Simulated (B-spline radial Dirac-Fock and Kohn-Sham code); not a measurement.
# Photoemission from Es at Mg Kα (1253.6 eV), detector at θ = 90°, φ = 0°

System: the free einsteinium atom, configuration [Rn] 5f11 7s2. Level of theory: Dirac-Hartree-Slater photoionisation with a Latter tail; cross sections with all multipoles, angular parameters from the dipole term and its interference with E2; a radial atomic solver. Thresholds are orbital energies of the model. For linearly polarised light dσ/dΩ = σ/(4π) [1 + β P₂(cos θ) + (δ + γ cos²θ) sin θ cos φ], with θ from the polarisation vector and φ the angle between the beam and the projection of the electron momentum on the plane normal to the polarisation. The dipole factor is 1 + βP₂ and the non-dipole term is the rest of the bracket. Open shells are filled statistically over j.

Input file task.json (cfg lists n, l and occupation; rrms is the nuclear radius in fm):

```json
{"items": [{
  "Z": 99,
  "q": 0,
  "cfg": [[1, 0, 2], [2, 0, 2], [2, 1, 6], [3, 0, 2], [3, 1, 6], [3, 2, 10], [4, 0, 2], [4, 1, 6], [4, 2, 10], [4, 3, 14], [5, 0, 2], [5, 1, 6], [5, 2, 10], [5, 3, 11], [6, 0, 2], [6, 1, 6], [7, 0, 2]],
  "A": 252,
  "rrms": 5.8505,
  "do": "xps",
  "hv": [51.9, 56.9, 100, 110.0, 132.0, 150, 197.0, 332.0, 383.0, 500.0, 522.0, 671.0, 782.0, 800, 1000, 1160.0, 1253.6, 1486.9, 2960.0, 3630.0, 4000, 4440.0, 6000, 7350.0, 7430.0, 8010.0, 8150.0, 8380.0, 10900.0, 11600.0]
}]}
```

Command: `python xray2_run.py task.json out`

```tsv
subshell	threshold (eV)	σ (kb)	β	γ	δ	dipole factor	non-dipole term	dσ/dΩ (kb/sr)
4d3/2	1023.6	190	-0.23	-0.10	0.222	1.115	+0.222	20.2
4d5/2	959.2	311	0.20	0.06	0.194	0.900	+0.194	27.1
4f5/2	573.1	666	0.66	-0.06	0.017	0.670	+0.017	36.5
4f7/2	555.1	857	0.71	-0.07	0.020	0.647	+0.020	45.5
5s	428.4	13.9	1.26	0.70	0.006	0.370	+0.006	0.415
5p1/2	352.6	10.5	0.83	0.67	0.020	0.586	+0.020	0.508
5p3/2	259.9	49.0	0.98	0.37	0.021	0.509	+0.021	2.07
5d3/2	147.6	52.1	0.74	0.21	0.015	0.628	+0.015	2.66
5d5/2	133.8	79.2	1.12	0.18	0.008	0.440	+0.008	2.82
5f5/2	10.83	46.0	0.98	-0.01	0.025	0.509	+0.025	1.95
5f7/2	8.85	57.4	1.01	-0.01	0.027	0.494	+0.027	2.38
6s	62.30	3.25	1.36	0.66	0.003	0.318	+0.003	0.0831
6p1/2	39.46	2.14	1.06	0.70	-0.006	0.470	-0.006	0.0791
6p3/2	24.83	7.53	1.10	0.35	0.007	0.449	+0.007	0.274
7s	5.56	0.252	1.38	0.66	0.003	0.311	+0.003	0.00630
```

Values without a named source are computed, but for edge energies of neutral atoms, which are taken from tables.
